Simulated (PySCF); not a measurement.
Two species compared at the same levels of theory.

First species: C2H11B2PSi.
Z-matrix (Å and degrees, PBE0-D3(BJ)/def2-SVP geometry), rows numbered from 1:
```
C 
B   1  1.5754
C   2  1.5768  1  118.92
B   2  1.6742  1  121.01  3  -178.91
P   4  1.8718  2  122.46  1    75.75
Si  5  2.2450  4  103.58  2   134.83
H   1  1.1020  2  113.67  3   -26.65
H   1  1.1091  2  104.33  3    88.41
H   1  1.0997  2  115.86  3  -155.24
H   3  1.1000  2  115.89  1  -154.71
H   3  1.1085  2  104.66  1    88.51
H   3  1.1021  2  113.38  1   -26.63
H   4  1.2136  2  123.09  1   -98.45
H   5  1.4235  4  105.61  2    27.90
H   6  1.4947  5  113.91  4   -55.07
H   6  1.4938  5  109.16  4  -176.33
H   6  1.4922  5  106.21  4    65.28
```

Second species: BCl2I.
SMILES: `ClB(Cl)I`

Levels: wB97X-D/def2-SVPD for dipole moment, HOMO energy, LUMO energy, HOMO–LUMO gap and static isotropic polarisability; TDDFT wB97X-D/def2-SVPD for lowest singlet excitation; TDA wB97X-D/def2-SVPD for lowest triplet excitation (Tamm–Dancoff); ΔSCF wB97X-D/def2-SVPD for vertical ionisation energy; PBE0-D3(BJ)/def2-SVP for rotational constant A and rotational constant C. Geometries: PBE0-D3(BJ)/def2-SVP. All species are isolated and taken at one optimised geometry (atoms past krypton carry core potentials, spin–orbit coupling is left out). Electronic properties by PySCF.

Dipoles, sizes and rotational constants follow the conformer. The torsions of the flexible species, by atom-mapped SMILES:
- `[CH3:1][B:2]([CH3:3])[BH:4][PH:5][SiH3:6]`: C1–B2–B4–P5 76°, B2–B4–P5–Si6 135°

Values for the first species:

| Property | Result |
| --- | --- |
| Dipole moment | 0.88 D |
| HOMO energy | -8.92 eV |
| LUMO energy | 0.27 eV |
| HOMO–LUMO gap | 9.19 eV |
| Lowest singlet excitation | 4.52 eV |
| Lowest triplet excitation (Tamm–Dancoff) | 3.75 eV |
| Static isotropic polarisability | 113.5 au |
| Vertical ionisation energy | 8.99 eV |
| Rotational constant A | 4.279 GHz |
| Rotational constant C | 0.797 GHz |

**Question.** Estimate the same properties for the second species, and the change in each.

**Answer.** 
```
                                property      first     second  second less first
                           dipole moment     0.88 D     0.24 D            -0.64 D
                             HOMO energy   -8.92 eV   -9.72 eV           -0.80 eV
                             LUMO energy    0.27 eV   -0.35 eV           -0.62 eV
                           HOMO–LUMO gap    9.19 eV    9.37 eV           +0.18 eV
               lowest singlet excitation    4.52 eV    4.66 eV           +0.14 eV
lowest triplet excitation (Tamm–Dancoff)    3.75 eV    4.54 eV           +0.79 eV
         static isotropic polarisability   113.5 au    75.9 au           -37.6 au
              vertical ionisation energy    8.99 eV   10.19 eV           +1.20 eV
                   rotational constant A  4.279 GHz  3.193 GHz         -1.086 GHz
                   rotational constant C  0.797 GHz  0.878 GHz         +0.081 GHz
```

On the first: The ΔSCF ionisation energy exceeds −ε(HOMO) by 0.07 eV with wB97X-D. In wavenumbers S1 is 36400 cm⁻¹ (1 eV = 8065.54 cm⁻¹).

On the second: The polarisability is 11.25 Å³ as a volume (1 au = 0.148185 Å³). A dipole of 0.24 D is allowed in C2v, and pure rotational transitions are dipole-allowed. Atoms past krypton carry effective core potentials; spin–orbit coupling is left out.

Wall-clock times with 4 to 17 atoms in the input: PBE0-D3(BJ)/def2-SVP geometry optimisation (2 runs), 9 s to 1.7 min each; TDDFT wB97X-D/def2-SVPD (2 runs), 14 s to 2.2 min each. They ran on one thread (processor not recorded). Each time covers all that its run computed.
